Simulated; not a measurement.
Consider the cleavage of the Ge–Sn bond: `[Cl][SnH2][GeH3]` + `CCO` → `CC[O][GeH3]` + `[Cl][SnH3]`.

Isolated molecules relaxed with PBE0-D4/def2-TZVP; ΔE leaves out vibrations. CBS: MP2 limit from def2 TZ/QZ plus the TZ coupled-cluster correction, frozen cores. DFT in def2-TZVPP. HSE06 is defined as in plane-wave codes. Elements past krypton have def2 core potentials. For Ge, Sn outer-core shells are correlated without core-valence functions, which leaves a few kJ/mol of doubt a bond. Scalar relativity is left out up to krypton. One conformer a species, not always the lowest.

Task: Is it downhill or uphill in electronic energy at CCSD(T)/CBS, and by how much? (Best estimate.)

Result: The calculation gave: Uphill: ΔE = +30.2 kJ/mol.

Task: What do these levels give: LDA (SPW92), revPBE-D4, r2SCAN-D4, HSE06-D4, B2PLYP, PBE-QIDH, PBE0, MP2/def2-SVP, SCS-MP2/def2-TZVPP, CCSD(T)/def2-TZVPP, HF/def2-QZVPP, CCSD/CBS(def2)? (Best estimate.)

Result: The calculation gave: LDA (SPW92) 35.5, revPBE-D4 31.7, r2SCAN-D4 27.3, HSE06-D4 36.2, B2PLYP 22.7, PBE-QIDH 27.8, PBE0 35.9, MP2/def2-SVP 13.4, SCS-MP2/def2-TZVPP 14.9, CCSD(T)/def2-TZVPP 19.8, HF/def2-QZVPP 9.5, CCSD/CBS(def2) 30.3 kJ/mol.

Largest T1 diagnostic among the species: 0.012.

In def2-TZVPP, CCSD(T) changes the Hartree–Fock value by +9.8 kJ/mol (the triples alone add −0.1 kJ/mol) and MP2 changes it by +11.1 kJ/mol. From BLYP to BHLYP (50 % exact exchange), in def2-TZVPP and without D4, ΔE moves by −6.2 kJ/mol.

Wall-clock times of runs on species here (5 to 12 atoms): HSE06-D4/def2-TZVPP single point, 1.2 s on 2 threads; PBE0-D4/def2-TZVPP single point (4 runs), 1.1 to 3.3 s each on 2 to 4 threads; PBE0-D4/def2-TZVP relaxation (4 runs), 5.5 to 21 s each on 2 to 4 threads; PBE0-D4/def2-TZVP vibrational analysis (4 runs), 15 s to 2.9 min each on 2 to 4 threads. The processor was Arm Neoverse V1 (where recorded). Some hosts were shared, so the times are rough. The program was a development build.
